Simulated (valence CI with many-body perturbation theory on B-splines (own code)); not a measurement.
Values are calculated unless marked as measured or tabulated.
Hyperfine factors and g values of Rf98+

Method: configuration interaction combined with many-body perturbation theory (CI+MBPT): four valence electrons over a frozen Dirac-Fock core [He], a basis of 11 s, 11 p, 10 d, 8 f, 5 g, 2 h functions for each j, with the one-electron correlation potential Σ1 (screened to all orders), the two-electron term Σ2, the three-electron term Σ3, Breit, model QED; selected single and double excitations, second order for the rest, scaled by the run's own slope (own B-spline code, finite nucleus).

No measured spectrum was set against this ion. As an estimate, large intervals hold to a few tenths of a per cent, small ones and those within an open d or f shell to about a per cent. Among the levels kept, up to 1200 cm⁻¹ of a level comes from second order outside the variational space, and about a tenth of that is noise between levels of different J, which matters for small intervals.

A/g_I is the dipole constant over the nuclear g factor μ/I (μ in nuclear magnetons, uniformly magnetised nucleus), B/Q the quadrupole constant per barn. Both hold the static response of the core; the bare values leave it out. Large factors of s and p1/2 electrons are usually good to 5 to 10 %; those of open d and f shells near neutrality can be off by tens of per cent, and small factors of p3/2, d and f electrons come from cancelling terms and can be off by a factor of two or in sign, in half-filled shells by more. B is blank for J = 1/2, where it vanishes, and for nearly pure S terms. Energies count from the lowest level. Levels with J = 0 are left out.

Levels are named by their leading jj configuration (3d3/2^4 stands for four electrons in 3d with j = 3/2), which in mixed levels can hold well under half, so a name can repeat and another be missing. Letters in brackets count levels of one name in rising energy.

| Level | E (eV) | g | A/g_I (MHz) | A/g_I bare | B/Q (MHz/b) | B/Q bare |
| --- | --- | --- | --- | --- | --- | --- |
| (2s^2 2p1/2 2p3/2) J=1 | 7468 | 1.437 | -1.11e+07 | -1.10e+07 | 2810000 | 2810000 |
| (2s^2 2p1/2 2p3/2) J=2 | 7480 | 1.084 | 1.63e+07 | 1.63e+07 | 5490000 | 5500000 |
| (2s 2p1/2^2 2p3/2) J=2 | 8003 | 1.426 | 3.96e+07 | 3.93e+07 | 5530000 | 5540000 |
| (2s 2p1/2^2 2p3/2) J=1 | 8149 | 1.096 | -3.45e+07 | -3.41e+07 | 2960000 | 2960000 |
| (2s^2 2p3/2^2) J=2 | 15035 | 1.257 | 2640000 | 2680000 | 120000 | 121000 |
| (2s 2p1/2 2p3/2^2) J=2 [a] | 15443 | 1.512 | 2.59e+07 | 2.57e+07 | 374000 | 374000 |
| (2s 2p1/2 2p3/2^2) J=3 | 15485 | 1.246 | 3.66e+07 | 3.64e+07 | -7680 | -7740 |
| (2s 2p1/2 2p3/2^2) J=2 [b] | 15651 | 1.000 | -3750000 | -3520000 | -266000 | -266000 |
| (2s 2p1/2 2p3/2^2) J=1 [a] | 15652 | 1.276 | -4.48e+07 | -4.43e+07 | -1210000 | -1210000 |
| (2s 2p1/2 2p3/2^2) J=1 [b] | 15659 | 1.223 | 1.01e+08 | 1.00e+08 | 902000 | 903000 |
| (2p1/2^2 2p3/2^2) J=2 | 16218 | 1.262 | 2480000 | 2600000 | 117000 | 117000 |
| (2s 2p3/2^3) J=2 | 23116 | 1.409 | 4.00e+07 | 3.97e+07 | -5690000 | -5700000 |
| (2s 2p3/2^3) J=1 | 23262 | 1.107 | -3.49e+07 | -3.44e+07 | -2660000 | -2660000 |
| (2p1/2 2p3/2^3) J=1 | 23745 | 1.437 | -1.13e+07 | -1.11e+07 | -2810000 | -2810000 |
| (2p1/2 2p3/2^3) J=2 | 23757 | 1.080 | 1.63e+07 | 1.64e+07 | -5730000 | -5740000 |
| (2s^2 2p1/2 3s) J=1 | 24583 | 1.253 | 5.08e+07 | 5.06e+07 | -25600 | -25700 |
| (2s^2 2p1/2 3p1/2) J=1 | 24726 | 0.585 | 3.77e+07 | 3.77e+07 | -5750 | -5760 |
| (2s 2p1/2^2 3s) J=1 | 25087 | 1.933 | 9.77e+07 | 9.68e+07 | 4830 | 4830 |
| (2s 2p1/2^2 3p1/2) J=1 | 25251 | 1.265 | 8.46e+07 | 8.39e+07 | -8790 | -8800 |
| (2s^2 2p1/2 3p3/2) J=2 | 26975 | 1.114 | 1.50e+07 | 1.50e+07 | 1830000 | 1830000 |
| (2s^2 2p1/2 3p3/2) J=1 | 26978 | 1.489 | -1.34e+07 | -1.33e+07 | 924000 | 925000 |
| (2s^2 2p1/2 3d3/2) J=2 | 27074 | 0.712 | 1.48e+07 | 1.48e+07 | 358000 | 359000 |
| (2s^2 2p1/2 3d3/2) J=1 | 27102 | 0.821 | -1.38e+07 | -1.38e+07 | 175000 | 176000 |
| (2s 2p1/2^2 3p3/2) J=2 | 27481 | 1.449 | 3.72e+07 | 3.69e+07 | 1790000 | 1800000 |
| (2s 2p1/2^2 3p3/2) J=1 | 27497 | 1.148 | -3.69e+07 | -3.65e+07 | 931000 | 932000 |
| (2s^2 2p1/2 3d5/2) J=3 | 27577 | 1.067 | 9750000 | 9730000 | 331000 | 333000 |
| (2s^2 2p1/2 3d5/2) J=2 | 27578 | 1.279 | -8130000 | -8130000 | 316000 | 317000 |
| (2s 2p1/2^2 3d3/2) J=1 | 27585 | 0.480 | -3.74e+07 | -3.70e+07 | 171000 | 172000 |
| (2s 2p1/2^2 3d3/2) J=2 | 27588 | 1.057 | 3.82e+07 | 3.79e+07 | 337000 | 339000 |
| (2s 2p1/2^2 3d5/2) J=3 | 28073 | 1.294 | 2.54e+07 | 2.52e+07 | 326000 | 327000 |
| (2s 2p1/2^2 3d5/2) J=2 | 28096 | 1.043 | -2.51e+07 | -2.48e+07 | 262000 | 264000 |

Cost: the calculation behind this needed 1.7 min of wall time on one thread of AMD EPYC 7R43 (Zen 3). The host was shared with other jobs.
